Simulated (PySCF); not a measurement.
Isomers of C3H13NSi3.

All values: PBE0/pcSseg-1 (PySCF) at GFN2-xTB geometries, gas phase, one conformer each.

Question: Rank by the highest IAO charge on any atom, highest value first.
A. `[CH2:1]=[CH:2][Si@H:3]([NH2:4])[CH2:5][SiH2:6][SiH3:7]` with C1–C2–Si3–N4 -162°, C2–Si3–N4–H -168° and 54°, C2–Si3–C5–Si6 177°, Si3–C5–Si6–Si7 61°
B. `[NH2:1][Si@@H:2]1[CH2:3][C@@H:4]([CH2:5][SiH3:6])[SiH2:7]1` with H–N1–Si2–C3 58° and -81°, C3–C4–C5–Si6 -61°, N1–Si2–C3–C4 -99°, Si2–C3–C4–C5 -141°, C3–C4–Si7–Si2 12°, N1–Si2–Si7–C4 108°
C. `[CH2:1]=[CH:2][SiH2:3][CH2:4][SiH2:5][NH:6][SiH3:7]` with C1–C2–Si3–C4 116°, C2–Si3–C4–Si5 -61°, Si3–C4–Si5–N6 -175°, C4–Si5–N6–Si7 -46°

Answer: A (+1.034 e), C (+0.896 e), B (+0.752 e).

Question: Rank by LUMO energy, highest first.
A. `[CH2:1]=[N:2][SiH2:3][CH2:4][SiH2:5][CH2:6][SiH3:7]` with C1–N2–Si3–C4 121°, N2–Si3–C4–Si5 49°, Si3–C4–Si5–C6 -71°, C4–Si5–C6–Si7 172°
B. `[CH2:1]=[CH:2][Si@H:3]([NH2:4])[CH2:5][SiH2:6][SiH3:7]` with C1–C2–Si3–N4 -162°, C2–Si3–N4–H -168° and 54°, C2–Si3–C5–Si6 177°, Si3–C5–Si6–Si7 61°
C. `[SiH3:1][N:2]([SiH3:3])[CH:4]1[CH2:5][SiH2:6][CH2:7]1` with Si1–N2–C4–C5 -54°

Answer: C (0.29 eV), B (-0.39 eV), A (-0.92 eV).

Question: Rank by the lowest IAO charge on any atom, highest value first.
A. `[CH2:1]=[CH:2][SiH2:3][CH2:4][SiH2:5][NH:6][SiH3:7]` with C1–C2–Si3–C4 116°, C2–Si3–C4–Si5 -61°, Si3–C4–Si5–N6 -175°, C4–Si5–N6–Si7 -46°
B. `[CH2:1]=[CH:2][Si@H:3]([NH2:4])[CH2:5][SiH2:6][SiH3:7]` with C1–C2–Si3–N4 -162°, C2–Si3–N4–H -168° and 54°, C2–Si3–C5–Si6 177°, Si3–C5–Si6–Si7 61°
C. `[SiH3:1][N:2]([SiH3:3])[CH:4]1[CH2:5][SiH2:6][CH2:7]1` with Si1–N2–C4–C5 -54°
D. `[NH2:1][Si@@H:2]1[CH2:3][C@@H:4]([CH2:5][SiH3:6])[SiH2:7]1` with H–N1–Si2–C3 58° and -81°, C3–C4–C5–Si6 -61°, N1–Si2–C3–C4 -99°, Si2–C3–C4–C5 -141°, C3–C4–Si7–Si2 12°, N1–Si2–Si7–C4 108°

Answer: C (-0.776 e), D (-0.822 e), B (-0.843 e), A (-0.938 e).

All values together:

```csv
SMILES,μ (D),HOMO (eV),LUMO (eV),lowest IAO charge (e),highest IAO charge (e),lowest Hirshfeld charge (e),highest Hirshfeld charge (e)
C=C[SiH2]C[SiH2]N[SiH3],0.60,-7.21,-0.30,-0.938 (N),+0.896 (Si),-0.333 (N),+0.365 (Si)
C=N[SiH2]C[SiH2]C[SiH3],2.44,-7.08,-0.92,-0.832 (C),+0.890 (Si),-0.251 (C),+0.367 (Si)
[SiH3]N([SiH3])C1C[SiH2]C1,0.56,-6.69,0.29,-0.776 (N),+0.743 (Si),-0.261 (N),+0.344 (Si)
N[Si@@H]1C[C@@H](C[SiH3])[SiH2]1,1.24,-6.96,-0.33,-0.822 (N),+0.752 (Si),-0.319 (N),+0.309 (Si)
C=C[Si@H](N)C[SiH2][SiH3],0.82,-7.32,-0.39,-0.843 (N),+1.034 (Si),-0.317 (N),+0.383 (Si)
```

Conformers: `[CH2:1]=[CH:2][SiH2:3][CH2:4][SiH2:5][NH:6][SiH3:7]` with C1–C2–Si3–C4 116°, C2–Si3–C4–Si5 -61°, Si3–C4–Si5–N6 -175°, C4–Si5–N6–Si7 -46°; `[CH2:1]=[N:2][SiH2:3][CH2:4][SiH2:5][CH2:6][SiH3:7]` with C1–N2–Si3–C4 121°, N2–Si3–C4–Si5 49°, Si3–C4–Si5–C6 -71°, C4–Si5–C6–Si7 172°; `[SiH3:1][N:2]([SiH3:3])[CH:4]1[CH2:5][SiH2:6][CH2:7]1` with Si1–N2–C4–C5 -54°; `[NH2:1][Si@@H:2]1[CH2:3][C@@H:4]([CH2:5][SiH3:6])[SiH2:7]1` with H–N1–Si2–C3 58° and -81°, C3–C4–C5–Si6 -61°, N1–Si2–C3–C4 -99°, Si2–C3–C4–C5 -141°, C3–C4–Si7–Si2 12°, N1–Si2–Si7–C4 108°; `[CH2:1]=[CH:2][Si@H:3]([NH2:4])[CH2:5][SiH2:6][SiH3:7]` with C1–C2–Si3–N4 -162°, C2–Si3–N4–H -168° and 54°, C2–Si3–C5–Si6 177°, Si3–C5–Si6–Si7 61°.

Cost: 5 timed runs behind this (PBE0/pcSseg-1 NMR shielding; inputs of 20 atoms) needed 42 s to 2.8 min of wall time each (median 71 s), on one thread of various Arm Neoverse and Intel Xeon processors. The hosts were shared, so the times are rough.
